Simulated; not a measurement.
Gas-phase electronic energies from the program, PBE0-D4/def2-TZVP geometries. CCSD(T)/CBS is the MP2 limit (def2-TZVPP, def2-QZVPP) plus CCSD(T) − MP2 in def2-TZVPP, frozen cores. Functionals use def2-TZVPP. One conformer a species, not always the lowest.

Reaction (ligand exchange at a B–N bond): `BNCC=C` + `C[SiH](S)Cl` → `BS[SiH](C)Cl` + `C=CCN`

Is it downhill or uphill in electronic energy at CCSD(T)/CBS, and by how much? (An estimate is asked.)

The program gave: Uphill: ΔE = +70.3 kJ/mol.

What do these levels give: LDA (SPW92), revPBE-D4, BHLYP-D4, ωB97X-V, revPBE, MP2/def2-SVP, CCSD(T)/def2-SVP, MP2/def2-TZVPP, SCS-MP2/def2-TZVPP, CCSD(T)/def2-TZVPP, MP2/def2-QZVPP, CCSD/CBS(def2)? (Best estimate.)

The program gave: LDA (SPW92) 80.8, revPBE-D4 66.4, BHLYP-D4 75.4, ωB97X-V 72.3, revPBE 68.9, MP2/def2-SVP 82.6, CCSD(T)/def2-SVP 82.6, MP2/def2-TZVPP 70.1, SCS-MP2/def2-TZVPP 72.1, CCSD(T)/def2-TZVPP 71.5, MP2/def2-QZVPP 69.6, CCSD/CBS(def2) 71.8 kJ/mol.

Largest T1 diagnostic among the species: 0.012.

At CCSD(T), def2-SVP lies +12.4 kJ/mol from the extrapolated value and def2-TZVPP +1.2 kJ/mol. Leaving LDA and LC-ωPBE aside and taking each functional with its dispersion term where it has one, the values, not all of them listed here, spread over 14.0 kJ/mol, from revPBE-D4 to CAM-B3LYP-D4. LDA lies +9.2 kJ/mol from PBE without D4.

Wall-clock times of runs on species here (9 to 13 atoms): revPBE-D4/def2-TZVPP single point (4 runs), 1.4 to 2.1 s each; PBE0-D4/def2-TZVP vibrational analysis (4 runs), 86 s to 2.8 min each. They ran on 2 to 4 threads of Arm Neoverse V1 (where recorded). Some hosts were shared, and the program was a development build.
